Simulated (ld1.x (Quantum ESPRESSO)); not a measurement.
Logarithmic derivatives: Cu, TM

| Quantity | Value |
| --- | --- |
| Element | Cu (Z = 29) |
| Generator | ld1.x (Quantum ESPRESSO) 7.5 |
| Type | norm-conserving Troullier–Martins (Kleinman–Bylander form) |
| Functional | PBE |
| Relativity | scalar-relativistic |
| Frozen core | [Ne] |
| Valence charge | 19 |
| Reference configuration | 3s2 3p6 3d10 4s1 4p0 |
| Partial waves | 3s (bound): rc 0.80 bohr; 3p (bound): rc 0.75 bohr; 3d (bound): rc 0.80 bohr |
| Local potential | all-electron potential smoothed inside 0.80 bohr (lloc = -2) |
| Core correction | none |

Occupied shells without a wave of their own: 4s. They enter only through the test configuration that unscreens the potential.

The phase is arctan(r·u′/u) with u = r·R(r), unwrapped; energies in Ry, scanned from -10 to 5 Ry. A pole is an energy at which the radial function vanishes at the test radius. The pseudo phase is shifted by a multiple of π to meet the all-electron one at the reference energy, and phase errors are pseudo minus all-electron; the curves can meet again beyond the range given. Levels narrower than the energy grid can be missing from the lists of poles.

| channel | radius (bohr) | reference energy (Ry) | poles, all-electron | poles, pseudo | unbroken range about the reference energy with phases within 0.05 rad | phase error 1 Ry above the reference energy (rad) |
| --- | --- | --- | --- | --- | --- | --- |
| s | 0.90 | -8.43 | -0.41 | -0.47 | the whole range | -0.000 |
| p | 0.90 | -5.30 | 2.73 | 2.64 | the whole range | -0.000 |
| d | 0.90 | -0.37 | none | none | the whole range | +0.001 |

Phases in the s channel:

| E (Ry) | all-electron | pseudo |
| --- | --- | --- |
| -10.00 | -0.550 | -0.550 |
| -9.52 | -0.719 | -0.720 |
| -9.04 | -0.861 | -0.861 |
| -8.56 | -0.977 | -0.977 |
| -8.08 | -1.071 | -1.071 |
| -7.60 | -1.148 | -1.148 |
| -7.12 | -1.212 | -1.212 |
| -6.64 | -1.266 | -1.266 |
| -6.16 | -1.311 | -1.311 |
| -5.68 | -1.349 | -1.349 |
| -5.20 | -1.382 | -1.383 |
| -4.72 | -1.411 | -1.412 |
| -4.24 | -1.437 | -1.438 |
| -3.76 | -1.460 | -1.461 |
| -3.28 | -1.480 | -1.481 |
| -2.80 | -1.499 | -1.500 |
| -2.32 | -1.516 | -1.517 |
| -1.84 | -1.531 | -1.532 |
| -1.36 | -1.545 | -1.547 |
| -0.88 | -1.559 | -1.560 |
| -0.40 | -1.571 | -1.573 |
| 0.08 | -1.583 | -1.584 |
| 0.56 | -1.593 | -1.595 |
| 1.04 | -1.604 | -1.606 |
| 1.52 | -1.614 | -1.616 |
| 2.00 | -1.623 | -1.626 |
| 2.48 | -1.632 | -1.635 |
| 2.96 | -1.641 | -1.644 |
| 3.44 | -1.649 | -1.653 |
| 3.92 | -1.658 | -1.661 |
| 4.40 | -1.666 | -1.670 |
| 4.88 | -1.674 | -1.678 |

The calculation behind this took 1.2 s of wall time on one thread (processor not recorded).
